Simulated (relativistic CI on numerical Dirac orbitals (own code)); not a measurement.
Radial Dirac CI calculation of Yb15+.

Command:

```sh
python run_levels.py task.json out
```

Input:

```
atom Yb  Z=70  charge=15  electrons=55
nucleus A=174  rms_radius_fm=5.3108
hamiltonian dirac-coulomb  breit=on  qed=on  c_scale=1
orbitals kli  potential=per-configuration
slater_scale 1
correlation none
mixing on
grid step=0.0125 r_max=6.51
scf mixing=0.4 start=thomas-fermi max_iterations=150 tolerance=2e-08 node_fill=0.05
configurations
  [Kr] 4d10 4f9
  [Ar] 3d10 4s 4p6 4d10 4f10
end
```

Output:

```
SCF 1: [Kr] 4d10 4f9
 iter      energy (Ha)   residual   last orbital (Ha)
    1    -13897.831132   3.57e+00     -8.25574
    2    -13987.218352   5.33e-01    -11.34468
    3    -13991.908907   9.80e-02    -12.39623
    4    -13992.045018   4.66e-02    -12.39936
    5    -13992.049566   8.14e-03    -12.30787
    6    -13992.050281   1.56e-03    -12.27361
    7    -13992.050505   5.46e-05    -12.27720
    8    -13992.050509   1.11e-05    -12.27747
    9    -13992.050508   2.58e-06    -12.27745
   10    -13992.050508   1.47e-07    -12.27744
   11    -13992.050508   7.40e-09    -12.27744
SCF 2: [Ar] 3d10 4s 4p6 4d10 4f10
 iter      energy (Ha)   residual   last orbital (Ha)
    1    -13873.062009   3.67e+00     -8.25574
    2    -13969.203294   5.02e-01    -11.51254
    3    -13973.629923   9.68e-02    -12.49445
    4    -13973.764780   4.69e-02    -12.47565
    5    -13973.769207   8.08e-03    -12.37786
    6    -13973.769810   1.48e-03    -12.34406
    7    -13973.770040   7.06e-05    -12.34743
    8    -13973.770046   1.17e-05    -12.34777
    9    -13973.770045   3.38e-06    -12.34775
   10    -13973.770044   1.95e-07    -12.34774
   11    -13973.770044   5.81e-09    -12.34774
orbital energies (Ha): 3d5/2 -67.7589  4p1/2 -26.3773  4p3/2 -24.4789  4d3/2 -19.2459  4d5/2 -18.8873  4s -29.5418  4f5/2 -12.3472  4f7/2 -12.2774
configuration averages (Ha): Dirac-Coulomb, Breit, QED
  4s2 4f9                     -13992.050508   14.105232    9.542181
  4s 4f10                     -13973.770044   14.072900    9.512607
levels: no., configuration, term, J, E (cm-1), weight
   1 4s2 4f9                6H*  15/2             0.0  0.92
   2 4s2 4f9                6H*  13/2          7102.1  0.95
   3 4s2 4f9                6H*  11/2         11626.5  0.89
   4 4s2 4f9                6H*  9/2          15234.0  0.89
   5 4s2 4f9                6F*  11/2         15469.4  0.91
   6 4s2 4f9                6F*  9/2          17490.3  0.81
   7 4s2 4f9                6H*  7/2          18097.9  0.90
   8 4s2 4f9                6H*  5/2          20199.8  0.90
   9 4s2 4f9                6F*  7/2          21615.1  0.88
  10 4s2 4f9                6F*  5/2          24481.5  0.90
  11 4s2 4f9                6F*  3/2          25811.8  0.86
  12 4s2 4f9                6F*  1/2          26970.9  0.87
  13 4s2 4f9                4I*  15/2         35114.3  0.44
  14 4s2 4f9                4F*  9/2          36142.4  0.57
lowest total energy -13968.856600 Ha
end: converged
```

Against the reference input this run has: end of the grid at 6.51 bohr, start potential thomas-fermi. The reference run ends at -13968.856600 Ha with Breit and QED terms. The change (end of the grid at 6.51 bohr, start potential thomas-fermi) leaves the energy and the levels as they were.
